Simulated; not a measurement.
Results of a calculation; reference values are marked as such.
The vanadium ion V2+, 21 electrons, occupied as [Ne] 3s2 3p(1/2: 2, 3/2: 3) 3d(3/2: 4, 5/2: 0) (not the ground configuration).

Level of theory: Dirac Kohn-Sham, PBE, spin-unpolarised, spherical densities, finite nucleus; Fermi nuclear charge, rms radius 3.6002 fm (a radial shooting solver on a logarithmic mesh with Libxc functionals).

Energy parts (hartree):
| part | energy |
|---|---|
| total | -946.77354 |
| kinetic | 956.98755 |
| electron-nucleus | -2241.33659 |
| Hartree | 382.20687 |
| exchange-correlation | -44.63138 |

Orbitals (lengths in bohr, moments of r in powers of bohr; r(90%) holds 90 % of the orbital's charge):
| orbital | occ. | eigenvalue (hartree) | r(90%) | <1/r> |
|---|---|---|---|---|
| 1s1/2 | 2 | -197.9100 | 0.119 | 22.84 |
| 2s1/2 | 2 | -22.83347 | 0.478 | 4.817 |
| 2p1/2 | 2 | -19.36354 | 0.447 | 4.753 |
| 2p3/2 | 4 | -19.10185 | 0.451 | 4.687 |
| 3s1/2 | 2 | -3.23806 | 1.42 | 1.491 |
| 3p1/2 | 2 | -2.29446 | 1.55 | 1.368 |
| 3p3/2 | 3 | -2.26359 | 1.56 | 1.354 |
| 3d3/2 | 4 | -0.82256 | 2.20 | 1.024 |
| 3d5/2 | 0 | -0.81984 | 2.20 | 1.021 |

The highest occupied level is 3d3/2 at -22.383 eV. Summed over all electrons, <r^2> = 17.34 bohr^2, which gives a Langevin (diamagnetic) susceptibility term of -13.7 x 10^-6 cm^3/mol.

The calculation behind this took 0.16 s on one thread (processor not recorded).
